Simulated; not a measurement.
CH$_{7}$Cl$_{2}$NSi$_{2}$ (`CN([SiH2]Cl)[SiH2]Cl`), relaxed with RKS PBE0-D4/def2-TZVP from a GFN2-xTB geometry. The force threshold is 0.005 eV/Å; the program also tests the step.

The species carries charge 0 and has multiplicity 1.

Start:

```xyz
13

C     0.595   -1.362    0.192
N    -0.096   -0.085    0.095
Si   -0.871    0.213   -1.435
Cl    0.495    0.046   -2.904
Si    0.254    1.059    1.347
Cl   -1.150    2.484    1.330
H     0.768   -1.619    1.235
H    -0.005   -2.149   -0.263
H     1.559   -1.328   -0.319
H    -1.859   -0.849   -1.613
H    -1.413    1.557   -1.443
H     0.167    0.333    2.611
H     1.557    1.700    1.168
```

| step | energy (eV) | largest force (eV/Å) | largest move (Å) |
| --- | --- | --- | --- |
| 1 | -43430.2432 | 1.462 | 0.000 |
| 2 | -43430.3409 | 0.449 | 0.088 |
| 3 | -43430.3499 | 0.176 | 0.026 |
| 4 | -43430.3542 | 0.066 | 0.095 |
| 5 | -43430.3550 | 0.097 | 0.061 |
| 6 | -43430.3568 | 0.081 | 0.059 |
| 7 | -43430.3574 | 0.038 | 0.048 |
| 8 | -43430.3583 | 0.030 | 0.031 |
| 9 | -43430.3599 | 0.069 | 0.098 |
| 10 | -43430.3611 | 0.156 | 0.094 |
| 11 | -43430.3634 | 0.161 | 0.046 |
| 14 | -43430.3939 | 0.068 | 0.200 |
| 17 | -43430.4241 | 0.180 | 0.057 |
| 20 | -43430.4465 | 0.149 | 0.074 |
| 23 | -43430.4535 | 0.056 | 0.093 |
| 26 | -43430.4541 | 0.088 | 0.080 |
| 29 (rejected) | -43430.4450 | 0.517 | 0.195 |
| 32 | -43430.4552 | 0.010 | 0.044 |
| 35 | -43430.4554 | 0.005 | 0.022 |
| 38 | -43430.4569 | 0.044 | 0.055 |
| 41 (rejected) | -43430.4569 | 0.121 | 0.078 |
| 44 | -43430.4577 | 0.011 | 0.007 |
| 46 | -43430.4577 | 0.002 | 0.010 |

End:

```xyz
13

C     0.231   -1.450    0.369
N     0.051   -0.040    0.007
Si   -0.417    0.313   -1.605
Cl    1.112   -0.116   -2.917
Si    0.201    1.137    1.242
Cl   -1.412    1.118    2.528
H     0.837   -1.538    1.274
H    -0.726   -1.946    0.553
H     0.756   -1.988   -0.425
H    -1.548   -0.543   -2.028
H    -0.728    1.754   -1.701
H     1.379    0.825    2.082
H     0.264    2.475    0.621
```

Hardware: 2 threads of an AMD EPYC 7R13 on a shared host and a share of an NVIDIA H100 80 GB. Wall time 100 s, peak host memory 0.94 GiB.
